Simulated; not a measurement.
Reactions of C$_{3}$H$_{7}$AlSn (`[SnH3][CH]=[C]1[CH2][AlH]1`).

Computed with an electronic-structure code on PBE0-D4/def2-TZVP structures; ΔE is electronic, products minus reactants. CCSD(T)/CBS adds triple-zeta CCSD(T) − MP2 to the extrapolated MP2 energy (def2 sets, frozen cores). This one scheme is used for every species. Double bonds are as drawn, so ΔE can hold a change between cis and trans. def2 core potentials past Kr. For Sn outer-core shells are correlated without core-valence functions, which leaves a few kJ/mol of doubt a bond. One conformer a species, not always the lowest.

(1) Order these by ΔE at CCSD(T)/CBS, lowest first. (Estimate.)
A. `[SnH3]/[CH]=[C]1\[CH2][AlH]1` + CH₃NH₂ → `C[NH][SnH3]` + `C=[C]1[CH2][AlH]1`
B. `[SnH3]/[CH]=[C]1\[CH2][AlH]1` + `NC=O` → `N[C](=O)[SnH3]` + `C=[C]1[CH2][AlH]1`
C. `[SnH3]/[CH]=[C]1\[CH2][AlH]1` + ethanol → `CC[O][SnH3]` + `C=[C]1[CH2][AlH]1`
D. `[SnH3]/[CH]=[C]1\[CH2][AlH]1` + `CCS` → `CC[S][SnH3]` + `C=[C]1[CH2][AlH]1`
E. `[SnH3]/[CH]=[C]1\[CH2][AlH]1` + `[SiH3]S` → `[SiH3][S][SnH3]` + `C=[C]1[CH2][AlH]1`

Largest T1 diagnostic: 0.016, for `N[C](=O)[SnH3]`.

Results:

(1) E (-18.3 kcal/mol), D (-15.5 kcal/mol), C (-5.7 kcal/mol), A (+1.2 kcal/mol), B (+4.3 kcal/mol).

Wall times of runs on species here (6 to 12 atoms): PBE0-D4/def2-TZVP relaxation (12 runs), 1.9 to 78 s each; PBE0-D4/def2-TZVP vibrational analysis (9 runs), 7 s to 2.9 min each. They ran on 2 to 4 threads of various AMD EPYC, Arm Neoverse and Intel Xeon processors (where recorded). Some hosts were shared, so the times are rough. The program was a development build.
